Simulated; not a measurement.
Ac LXXX, configuration [Ne]. Calculated with a radial shooting solver on a logarithmic mesh with Libxc functionals: non-relativistic Kohn-Sham, LB94 model potential, spin-polarised, spherical densities, point nucleus; relativity is left out, which matters for an element this heavy. Some entries of the table are withheld. Estimate them.

orbital,occ.,eigenvalue (hartree),<1/r> (bohr^-1)
1s,2,(1),88.53
2s,2,(2),21.27
2p,6,-846.0779,21.27

Answer. 
(1) 1s eigenvalue (hartree): -3736.886
(2) 2s eigenvalue (hartree): -862.1095

Time and hardware: the run behind this took 0.06 s (wall time) on one thread (processor not recorded).
